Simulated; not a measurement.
`C=C([SiH3])SS` and `C=C(F)[SiH3]` differ in one atom or group.

PBE0-D4/def2-TZVP geometries, multiplicity 1. Each molecule was computed in one conformer, which needn't be the lowest.

```tsv
property	`C=C([SiH3])SS`
HOMO–LUMO gap (PBE0/def2-TZVPP) / eV	5.87
HOMO–LUMO gap (ωB97M-V/def2-TZVPP) / eV	10.03
size of the dipole moment (ωB97M-V/def2-TZVPP) / D	1.11
size of the dipole moment (B3LYP/def2-TZVPP) / D	1.07
HOMO–LUMO gap (B3LYP/def2-TZVPP) / eV	5.43
HOMO energy (PBE/def2-TZVPP) / eV	-5.71
```

Give the same properties after the change, and the shifts. (An estimate is asked.)

The calculation gave: 
| property | `C=C(F)[SiH3]` | shift |
| --- | --- | --- |
| HOMO–LUMO gap (PBE0/def2-TZVPP) / eV | 7.40 | 1.53 |
| HOMO–LUMO gap (ωB97M-V/def2-TZVPP) / eV | 11.77 | 1.74 |
| size of the dipole moment (ωB97M-V/def2-TZVPP) / D | 1.33 | 0.22 |
| size of the dipole moment (B3LYP/def2-TZVPP) / D | 1.33 | 0.26 |
| HOMO–LUMO gap (B3LYP/def2-TZVPP) / eV | 6.95 | 1.52 |
| HOMO energy (PBE/def2-TZVPP) / eV | -6.60 | -0.89 |

With PBE0 the HOMO falls by 1.03 eV and the LUMO rises by 0.50 eV, so the gap widens by about 1.53 eV. PBE moves the HOMO by -0.89 eV and ωB97M-V by -1.19 eV. Dipoles are sizes alone; their direction can turn.

B3LYP here is the variant with VWN-RPA as its local correlation; programs differ in this.

Positive LUMOs are unbound, so they and the gaps depend on the basis.

Wall-clock times of runs on species here (9 to 11 atoms): PBE0-D4/def2-TZVPP single point (2 runs), 2.3 to 4.4 s each on 2 to 4 threads; B97M-V/def2-TZVPP single point, 7.5 s on 2 threads; PBE0-D4/def2-TZVP relaxation (2 runs), 22 to 36 s each on 2 to 4 threads; PBE0-D4/def2-TZVP vibrational analysis, 94 s on 2 threads. They ran on Arm Neoverse V1 or Arm Neoverse V2. The hosts were shared, and the program was a development build.
